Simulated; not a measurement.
Cost and result up the ladder for Ni(dadMe)Me2 (C6H14N2Ni) (23 atoms). Total charge 0; singlet. Geometry: PBE-D4/def2-SVP.

```xyz
23

Ni   -0.3886    0.3794   -0.2380
N     0.2608   -1.4317   -0.5307
C    -0.2830   -2.4159   -1.4431
C     1.1781   -1.8151    0.3318
C     1.6284   -0.7918    1.2350
N     0.9722    0.3451    1.1603
C     1.4085    1.4578    1.9772
H    -1.3790   -2.4954   -1.2928
H     0.1758   -3.4196   -1.3128
H    -0.1375   -2.0811   -2.4904
H     1.5669   -2.8506    0.3681
H     2.4739   -0.9472    1.9315
H     2.2299    1.1805    2.6724
H     1.7566    2.2821    1.3203
H     0.5552    1.8630    2.5570
C    -1.2175    2.0032    0.3656
H    -1.3456    1.9156    1.4677
H    -2.1994    2.2535   -0.0811
H    -0.5261    2.8512    0.1570
C    -1.5107    0.4412   -1.7957
H    -0.9624   -0.0447   -2.6330
H    -1.8125    1.4560   -2.1227
H    -2.4438   -0.1353   -1.6037
```

The program on 4 threads of Intel Xeon 6975P-C on a shared host. Times are rough, and most runs start from the orbitals of an earlier one. No level here is sound enough to serve as a yardstick. Binding counts from free atoms at the same level (Ni triplet, N quartet, C triplet, H doublet; other spins of the atoms weren't run), without zero-point energy or a counterpoise term.

Run but left out: MP2/def2-SVP (restricted singlet, unstable towards broken spin symmetry).

```tsv
level	functions	wall time	binding energy per atom (eV)	remarks
PBE-D4/def2-SVP	213	3.4 s	4.21	restricted SCF unstable in HF
PBE0-D4/def2-SVP	213	6 s	4.06	restricted SCF unstable in HF
PBE-D4/def2-TZVP (with forces)	377	7 s	4.13	restricted SCF unstable in HF
revPBE-D4/def2-TZVP	377	7 s	4.04	restricted SCF unstable in HF
r2SCAN-D4/def2-TZVP	377	10 s	4.02	restricted SCF unstable in HF
PBE0-D4/def2-TZVP	377	11 s	3.99	restricted SCF unstable in HF
ωB97M-V/def2-TZVP (with forces)	377	35 s	3.97	restricted SCF unstable in HF
```
